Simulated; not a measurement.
`[CH3][GeH2][C]#CF` → `[CH2]` (triplet) + `FC#[C][GeH3]` at 500 K and 1 bar (formal loss of a carbene).

Computed with an electronic-structure code on PBE0-D4/def2-TZVP structures; ΔE is electronic, products minus reactants. CCSD(T)/CBS adds triple-zeta CCSD(T) − MP2 to the extrapolated MP2 energy (def2 sets, frozen cores). This one scheme is used for every species. Triplets are unrestricted, without spin–orbit coupling. For Ge outer-core shells are correlated without core-valence functions, which leaves a few kJ/mol of doubt a bond. Scalar relativity is left out up to krypton.

```json
{"species": "`[CH3][GeH2][C]#CF`", "CCSD(T)/CBS energy (Eh)": "-2292.97901", "H − E (kJ/mol)": "216.6", "S (J/(mol·K))": "418.4"}
{"species": "`[CH2]` (triplet)", "CCSD(T)/CBS energy (Eh)": "-39.09499", "H − E (kJ/mol)": "62.7", "S (J/(mol·K))": "213.9"}
{"species": "`FC#[C][GeH3]`", "CCSD(T)/CBS energy (Eh)": "-2253.70460", "H − E (kJ/mol)": "129.0", "S (J/(mol·K))": "353.3"}
```

H − E and S are ideal-gas, rigid-rotor, harmonic terms from PBE0-D4/def2-TZVP, with the whole ground term of open shells counted as degenerate. 1 Eh = 2625.50 kJ/mol, R = 8.31446 J/(mol·K).

Q: By hand: ΔE, ΔH, ΔS and ΔG.

A: ΔE = (-39.09499) + (-2253.70460) − (-2292.97901) = 0.17942 Eh = 471.1 kJ/mol. Δ(H − E) = 62.7 + 129.0 − 216.6 = -24.9, so ΔH = 446.2 kJ/mol. ΔS = 213.9 + 353.3 − 418.4 = 148.8 J/(mol·K). ΔG = 446.2 − 500 × (148.8)/1000 = 371.8 kJ/mol.

Q: By hand: the equilibrium constant, and the temperature at which ΔG would vanish if ΔH and ΔS stayed fixed.

A: log₁₀ K = −ΔG/(RT ln 10) = -38.8. ΔG = 0 at ΔH/ΔS = 2999 K, far beyond where these terms or the molecules hold.

The number of gas molecules changes by +1, which sets the sign of ΔS. A doubt of 5 kJ/mol in ΔE shifts log₁₀ K by 0.5 here. A triplet takes part, so the spin changes. These are equilibria of isolated gas molecules and say nothing of rates. Largest T1 diagnostic: 0.013 (customary marks: 0.02 for closed shells, 0.045 for open ones).

Wall times of runs on species here (3 to 10 atoms): PBE0-D4/def2-TZVP relaxation (3 runs), 2.4 to 13 s each; PBE0-D4/def2-TZVP vibrational analysis (3 runs), 1.9 to 80 s each. They ran on 2 to 4 threads of AMD EPYC 7R13 or Intel Xeon 6975P-C. The hosts were shared, so the times are rough. The program was a development build.
